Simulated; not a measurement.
The numbers below are computed, except where a source is named.
Isoelectronic series with 14 electrons, each ion in its NIST ground configuration. Code: a radial shooting solver on a logarithmic mesh with Libxc functionals. Model: scalar-relativistic Kohn-Sham, LDA (Slater exchange, Perdew-Wang correlation), spin-polarised, spherical densities, point nucleus; open shells are filled with parallel spins first (spin-orbit coupling, left out, can overturn this in heavy ions). Total energies (hartree) and orbital eigenvalues (hartree):

| ion | configuration | E (hartree) | 3p up | 3s down |
|---|---|---|---|---|
| Si | [Ne] 3s2 3p2 | -288.84566 | -0.16959 | -0.36367 |
| Ti8+ | [Ne] 3s2 3p2 | -828.90160 | -6.64044 | -7.40097 |
| Zn16+ | [Ne] 3s2 3p2 | -1662.34246 | -20.47225 | -21.89412 |
| Sr24+ | [Ne] 3s2 3p2 | -2796.97694 | -41.60107 | -43.88535 |
| Pd32+ | [Ne] 3s2 3p2 | -4244.23061 | -70.13703 | -73.64617 |
| Xe40+ | [Ne] 3s2 3p2 | -6019.49313 | -106.2486 | -111.5770 |
| Sm48+ | [Ne] 3s2 3p2 | -8143.0147 | -150.1535 | -158.2244 |
| Yb56+ | [Ne] 3s2 3p2 | -10641.3159 | -202.1194 | -214.3228 |
| Pt64+ | [Ne] 3s2 3p2 | -13549.4049 | -262.4672 | -280.8615 |
| Rn72+ | [Ne] 3s2 3p2 | -16914.4012 | -331.5760 | -359.1966 |
| Pu80+ | [Ne] 3s2 3p2 | -20801.8099 | -409.8883 | -451.2426 |
| No88+ | [Ne] 3s2 3p2 | -25307.2912 | -497.9167 | -559.8317 |
| Ds96+ | [Ne] 3s2 3p2 | -30581.3720 | -596.2480 | -689.4592 |

Run times: 13 timed runs behind this took 0.11 to 0.14 s of wall time each (median 0.12 s), on one thread (processor not recorded).
